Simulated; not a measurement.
Reactions of B2H4S2, SMILES `BSBS`.

Isolated molecules relaxed with PBE0-D4/def2-TZVP; ΔE leaves out vibrations. CCSD(T)/CBS is the MP2 limit (def2-TZVPP, def2-QZVPP) plus CCSD(T) − MP2 in def2-TZVPP, frozen cores. This one scheme is used for every species. Functionals use def2-TZVPP. B3LYP here is the variant with VWN-RPA as its local correlation; programs differ in this. Scalar relativity is left out up to krypton. Each species was taken in one conformer, which may not be the lowest.

```csv
reaction,ωB97M-V (eV),CCSD/CBS(def2) (eV),B3LYP-D4 (eV),CCSD(T)/CBS(def2) (eV)
`BSBS` + `O[CH2][ZnH]` → `BSB` + `O[CH2][Zn][SH]`,-0.17,-0.28,-0.16,-0.25
`BSBS` + `C[SiH](Cl)CCl` → `BSBC` + `S[SiH](Cl)CCl`,0.23,0.22,0.24,0.23
`BSBS` + `CBP` → `PBS` + `BSBC`,-0.09,-0.10,-0.09,-0.09
`BSBS` + `CB[SiH2]S` → `BS[SiH2]BC` + `SBS`,-0.16,-0.13,-0.18,-0.15
`BSBS` + `C[SiH](F)[SiH2]N` → `B[SiH](F)[SiH2]N` + `CSBS`,1.61,1.59,1.54,1.60
`BSBS` + `BC(=N)F` → `N=C(F)BS` + `BSB`,-0.32,-0.29,-0.30,-0.31
`BSBS` + `N=CO` → `BOC=N` + `SBS`,-0.37,-0.37,-0.38,-0.34
`BSBS` + `BNCC=C` → `BN(B)CC=C` + `SBS`,-0.24,-0.22,-0.23,-0.21
`BSBS` + H₂O → `BO` + `SBS`,-0.73,-0.65,-0.73,-0.63
`BSBS` + ethylmethylamine → `BN(C)CC` + `SBS`,-0.83,-0.79,-0.84,-0.81
```

Largest T1 diagnostic: 0.016, for `PBS`.

Wall times of runs on species here (3 to 15 atoms): PBE0-D4/def2-TZVPP single point (25 runs), 0.2 to 10 s each; CCSD(T)/def2-TZVPP single point (23 runs), 0.3 s to 14 min each. They ran on 2 to 4 threads of various Arm Neoverse and Intel Xeon processors (where recorded). Some hosts were shared, so the times are rough. The program was a development build.
